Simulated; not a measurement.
The numbers below are computed, except where a source is named.
How relativity changes the ionisation of neutral fermium ([Rn] 5f12 7s2) to Fm+ ([Rn] 5f12 7s1). Spin-unpolarised spherical Kohn-Sham, PBEsol, point nucleus unless stated (finite: rms radius 5.8852 fm), a radial shooting solver on a logarithmic mesh with Libxc functionals. A level marked "c x" has the speed of light scaled by that factor and shares open shells by 2j + 1; other Dirac levels either fill j = l - 1/2 first or share by 2j + 1.

level	E(Fm) (hartree)	E(Fm+) (hartree)	IE (eV)	HOMO	<r> HOMO (bohr)
non-rel.	-31281.9338	-31281.7291	5.568	7s	4.606
scalar-rel.	-34725.5826	-34725.3344	6.755	7s	3.827
scalar-rel., finite nucleus	-34684.7201	-34684.4725	6.738	7s	3.836
Dirac, 2j+1 shares	-34914.9948	-34914.7456	6.783	5f7/2	1.155
Dirac, low j first	-34915.0564	-34914.8073	6.778	5f7/2	1.157
Dirac, 2j+1 shares, finite nucleus	-34873.0156	-34872.7670	6.765	5f7/2	1.154
Dirac, c x 2	-31988.0650	-31987.8537	5.751	7s1/2	4.456

NIST Atomic Spectra Database: 6.5 eV (semi-empirical). The relativistic part of the total energy of Fm is -3591 hartree (Dirac, 2j+1 shares, finite nucleus), 11 % of the non-relativistic value. Spin polarisation and multiplet splitting of open shells are left out at every level.

Beside tabulated values, note that relativity, absent from the non-relativistic runs, is large for the heavy elements, and spin-unpolarised runs miss the spin-polarisation part of the exchange energy of open shells, and scalar-relativistic runs lack spin-orbit coupling.

Time and hardware: 14 timed runs behind this needed 0.13 to 0.22 s of wall time each (median 0.2 s), on one thread (processor not recorded).
